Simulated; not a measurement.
A nudged elastic band was laid between two geometries of AlB₂BrH₄ (8 atoms, charge 0, multiplicity 1).

Method: RKS PBE0-D4/def2-SVP.

```
movable images  : 5
climbing image  : yes
spring          : 5.0 eV/Å²
optimiser       : quadratic models (default)
start path      : through a guess of the saddle point
force threshold : 0.03 eV/Å
iteration limit : 60
end points      : relaxed
```

First end point:

```xyz
8
Properties=species:S:1:pos:R:3
B -0.001 1.511 -0.499
B 0.685 0.417 0.458
Al -0.376 -1.427 0.410
Br 0.354 -2.920 -1.135
H 0.246 1.560 -1.686
H -0.897 2.225 -0.099
H 1.666 0.449 1.164
H -1.585 -1.873 1.332
```

Last end point:

```xyz
8
Properties=species:S:1:pos:R:3
B 0.001 1.507 -0.501
B 0.688 0.419 0.461
Al -0.375 -1.424 0.411
Br 0.348 -2.911 -1.143
H -0.899 2.219 -0.103
H 0.246 1.554 -1.689
H 1.664 0.452 1.174
H -1.582 -1.874 1.335
```

(1) What changes between the two ends?

(2) What energy profile does the band end with?

(3) What is the geometry of the highest image?

(4) What are the harmonic wavenumbers there?

Answers

(1) No bond is made or broken. The dihedral H5–B1–B2–Al3 goes from -84 to 87°. The two ends are copies of one structure, up to a mirror image or an exchange of like atoms.

(2) It converged. The highest image is number 3 of 0 to 6, 87.0 kJ/mol above the ends, which have the same energy within 2 meV. A vibrational analysis at the climbing image gives one clearly imaginary mode, 604i cm⁻¹: a first-order saddle point.

```
image  path coordinate (Å)  energy (kJ/mol)  dihedral H5–B1–B2–Al3 (°)
    0                 0.00              0.0                        -84
    1                 0.83              7.8                        -65
    2                 1.66             47.3                        -29
    3                 2.49             87.0                          5
    4                 3.31             45.6                         37
    5                 4.13              5.4                         73
    6                 4.95              0.0                         87
```

(3) 
```xyz
8
Properties=species:S:1:pos:R:3
B 0.103 1.615 -0.612
B 0.486 0.309 0.506
Al -0.504 -1.554 0.515
Br 0.388 -2.974 -1.034
H -0.818 1.547 -1.397
H 0.746 2.641 -0.637
H 1.428 0.471 1.256
H -1.736 -2.113 1.348
```

(4) 604i, 39, 107, 149, 386, 432, 515, 539, 638, 708, 857, 932, 987, 1205, 1936, 2563, 2585, 2653 cm⁻¹.

Run time: 7.3 min on 2 threads of Arm Neoverse N1, with other jobs on the host, peak memory 0.23 GiB.
